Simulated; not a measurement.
At, 85 electrons, occupied as [Hg] 6p4 6d1 (not the ground configuration).

Method: Dirac Kohn-Sham, PBE, spin-unpolarised, spherical densities, point nucleus; open shells are shared between the two j in proportion to 2j + 1; computed with a radial shooting solver on a logarithmic mesh with Libxc functionals.

Energy parts (eV):
| part | energy |
|---|---|
| total | -623884.12 |
| kinetic | 736926.06 |
| electron-nucleus | -1587455.91 |
| Hartree | 237952.27 |
| exchange-correlation | -11306.55 |

Orbitals (lengths in bohr, moments of r in powers of bohr; <r^-3> diverges for s and p1/2; r(90%) holds 90 % of the orbital's charge):
| orbital | occ. | eigenvalue (eV) | <1/r> | <r^-3> | <r^4> | r(90%) | small-component weight |
|---|---|---|---|---|---|---|---|
| 1s1/2 | 2 | -95763.14 | 107.4 | - | 2.949e-07 | 0.0281 | 1.06e-01 |
| 2s1/2 | 2 | -17347.50 | 26.72 | - | 0.00004160 | 0.100 | 2.47e-02 |
| 2p1/2 | 2 | -16679.07 | 26.64 | - | 0.00002434 | 0.0872 | 2.48e-02 |
| 2p3/2 | 4 | -14078.30 | 20.80 | 26570 | 0.00004102 | 0.0995 | 2.15e-02 |
| 3s1/2 | 2 | -4235.306 | 9.780 | - | 0.001493 | 0.244 | 8.35e-03 |
| 3p1/2 | 2 | -3933.378 | 9.682 | - | 0.001286 | 0.235 | 8.30e-03 |
| 3p3/2 | 4 | -3347.056 | 8.149 | 6369 | 0.001886 | 0.259 | 7.36e-03 |
| 3d3/2 | 4 | -2857.171 | 8.051 | 1123 | 0.001222 | 0.233 | 7.25e-03 |
| 3d5/2 | 6 | -2733.931 | 7.719 | 901.4 | 0.001368 | 0.240 | 7.00e-03 |
| 4s1/2 | 2 | -1000.974 | 4.167 | - | 0.03192 | 0.520 | 2.92e-03 |
| 4p1/2 | 2 | -868.6267 | 4.054 | - | 0.03331 | 0.527 | 2.82e-03 |
| 4p3/2 | 4 | -722.2091 | 3.526 | 1601 | 0.04774 | 0.576 | 2.46e-03 |
| 4d3/2 | 4 | -508.1839 | 3.334 | 258.9 | 0.05336 | 0.595 | 2.26e-03 |
| 4d5/2 | 6 | -480.8917 | 3.218 | 202.8 | 0.05925 | 0.610 | 2.17e-03 |
| 4f5/2 | 6 | -202.0265 | 2.905 | 46.52 | 0.07888 | 0.653 | 1.81e-03 |
| 4f7/2 | 8 | -195.5331 | 2.861 | 43.93 | 0.08333 | 0.662 | 1.78e-03 |
| 5s1/2 | 2 | -190.4973 | 1.770 | - | 0.6925 | 1.12 | 8.35e-04 |
| 5p1/2 | 2 | -143.2745 | 1.652 | - | 0.8970 | 1.20 | 7.46e-04 |
| 5p3/2 | 4 | -113.4618 | 1.458 | 322.4 | 1.331 | 1.32 | 6.29e-04 |
| 5d3/2 | 4 | -46.4359 | 1.198 | 38.06 | 3.114 | 1.63 | 4.42e-04 |
| 5d5/2 | 6 | -42.5141 | 1.154 | 29.18 | 3.575 | 1.69 | 4.16e-04 |
| 6s1/2 | 2 | -23.4741 | 0.6747 | - | 26.07 | 2.78 | 1.55e-04 |
| 6p1/2 | 1.33333 | -12.7098 | 0.5628 | - | 55.74 | 3.36 | 1.08e-04 |
| 6p3/2 | 2.66667 | -9.4077 | 0.4884 | 33.99 | 95.32 | 3.84 | 8.26e-05 |
| 6d3/2 | 0.4 | -0.6737 | 0.1820 | 0.5385 | 9258 | 12.2 | 9.97e-06 |
| 6d5/2 | 0.6 | -0.6219 | 0.1701 | 0.3689 | 11210 | 12.8 | 8.51e-06 |

The highest occupied level is 6d5/2 at -0.622 eV. Summed over all electrons, <r^2> = 136.4 bohr^2, which gives a Langevin (diamagnetic) susceptibility term of -108 x 10^-6 cm^3/mol.

Cost: the run behind this took 0.29 s of wall time on one thread (processor not recorded).
